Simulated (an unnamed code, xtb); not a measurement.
One start relaxed at several levels (xtb for GFN2-xTB, else the unnamed code in def2-TZVP; the unnamed code runs unrestricted): C3H9O2Si (intended: SMILES CO[Si](C)OC), torsions set: C1-O2-Si3-C4 = 180 deg, C4-Si3-O5-C6 = -60 deg.

```xyz
15

C     -0.1049    -2.3693     0.1404
O     -0.1511    -1.2006    -0.6085
Si    -0.9923     0.1889    -0.3434
C     -0.6191     1.4256    -1.7563
O     -0.4926     0.6908     1.1132
C      0.8053     1.0107     1.5503
H     -1.0972    -2.8203     0.2306
H      0.5613    -3.0656    -0.3690
H      0.2788    -2.1732     1.1446
H      0.4324     1.7112    -1.7327
H     -0.8271     0.9812    -2.7268
H     -1.2115     2.3318    -1.6748
H      0.8121     2.0491     1.8870
H      1.5408     0.8801     0.7570
H      1.0653     0.3598     2.3880
```
Charge 0, spin multiplicity 2.

Bonds are judged by distance (1.2 times the sum of covalent radii, 1.32 for bridging hydrogen, 1.5 where pieces are held stiffly; atoms across a flat four-ring of two O, N, S or halogen bridges, and doubly bridged s-block atoms, are not joined).

The multiplicity alone is fixed; the levels may sit in different spatial states.

```tsv
level	first stationary point	lowering from it (kcal/mol)	final structure	point group	C–O bonds (Å)	C–Si bonds (Å)	O–Si bonds (Å)	lowest mode (cm⁻¹)	rough cost (core-s, shared machine)
GFN2-xTB	minimum	0.0	same bonds	C1	1.394 to 1.411	1.899	1.633 to 1.645	52	-
PBE	minimum	0.0	same bonds	C1	1.426 to 1.431	1.885	1.665 to 1.670	42	2000
B3LYP (VWN5)	minimum	0.0	same bonds	C1	?	?	?	45	3000
```

Task: Estimate the withheld B3LYP (VWN5) entries.

Result: 
- B3LYP (VWN5), C–O bonds (Å): 1.420 to 1.423
- B3LYP (VWN5), C–Si bonds (Å): 1.881
- B3LYP (VWN5), O–Si bonds (Å): 1.650 to 1.655

GFN2-xTB: Another start of this set ends 1.57 kcal/mol lower at this level (same bonds; that end against this one: another conformation, C–O–Si–O torsions 37/174° against 50°; C1).
GFN2-xTB: This xTB method has no spin polarisation; the multiplicity only sets the occupations.
PBE: Another start of this set ends 1.13 kcal/mol lower at this level (same bonds; that end against this one: another conformation, C–O–Si–O torsions 51/172° against 56/60°; C1).
PBE, B3LYP (VWN5): At the end point <S²> = 0.75.
B3LYP (VWN5): Another start of this set ends 1.15 kcal/mol lower at this level (same bonds; that end against this one: another conformation, C–O–Si–O torsions 50/172° against 58/60°; C1).
